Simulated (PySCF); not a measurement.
Input of a run (PBE0-D3(BJ)/def2-SVP geometry optimisation, gas phase (PySCF 2.14.0)), started from GFN2-xTB:
```
{"job": {"xc": "PBE0", "basis": "def2-SVP", "d3": "d3bj", "grid": 1, "maxiter": 40, "shake": 0.03, "kind": "geom"}, "charge": 0, "multiplicity": 1}
Ge    -0.336310    -0.108520    -0.268980
C     -0.473880    -0.059790     1.696760
C     -1.925970     0.103650     2.232460
H      0.277690     0.766040     2.068330
H     -0.030430    -1.000400     2.033030
H     -1.868670     0.121100     3.340690
H     -2.276220     1.042440     1.923680
H     -2.458480    -0.685100     1.901900
C      1.452560    -0.027410    -0.929890
C      1.509380    -0.031790    -2.479020
H      1.949770    -0.936090    -0.584870
H      2.005640     0.826450    -0.569310
H      2.464580     0.017900    -2.886810
H      0.975490    -0.895280    -2.900510
H      0.999720     0.824790    -2.899260
H     -1.134940     1.219030    -0.783930
H     -1.158480    -1.177610    -0.834030
```

Output (energies in Eh, forces in Eh/bohr):
```
step   0  E = -2235.79936064  max force = 0.089888
step   1  E = -2235.82462704  max force = 0.014599
step   2  E = -2235.82579415  max force = 0.002929
step   3  E = -2235.82593176  max force = 0.001046
step   4  E = -2235.82594691  max force = 0.000614
step   5  E = -2235.82595712  max force = 0.000307
optimisation converged
```

Summarise the run.

The energy falls by 16.7 kcal/mol over 6 energy and gradient evaluations, the largest force component goes from 0.0899 to 3.1e-04 Eh/bohr, and the atoms move by 0.072 Å rms after alignment. The bond that changes most is C3–H8 (ends: carbon bonded to C and 3 H; hydrogen on carbon), which lengthens by 0.094 Å. Bonds longer at the end by more than 0.005 Å: 9 of 16; shorter: 6. Among the angles that change most is H7–C3–H8, from 115.3° to 107.0°. The energy never rose by more than 1e-6 Eh on the way. The first step brought 95 % of the lowering.

What are the final bond lengths?

Ge1–C2 1.963 Å, Ge1–C9 1.962 Å, Ge1–H16 1.548 Å, Ge1–H17 1.548 Å, C2–C3 1.524 Å, C2–H4 1.103 Å, C2–H5 1.103 Å, C3–H6 1.102 Å, C3–H7 1.101 Å, C3–H8 1.101 Å, C9–C10 1.523 Å, C9–H11 1.103 Å, C9–H12 1.103 Å, C10–H13 1.102 Å, C10–H14 1.102 Å, C10–H15 1.102 Å. Numbering counts from 1 in the input's order; the species is GeEt2H2, `[CH2](C)[GeH2][CH2]C`.

The run used 148 basis functions and 37 SCF cycles in all.

Not checked by PBE0-D3(BJ)/def2-SVP frequencies. The numbers are those of one conformer.

The PBE0-D3(BJ)/def2-SVP geometry optimisation behind this (17 atoms in its input) needed 55 s of wall time on one thread of Arm Neoverse V2, with a peak memory of 0.57 GiB. The host was shared with other jobs.
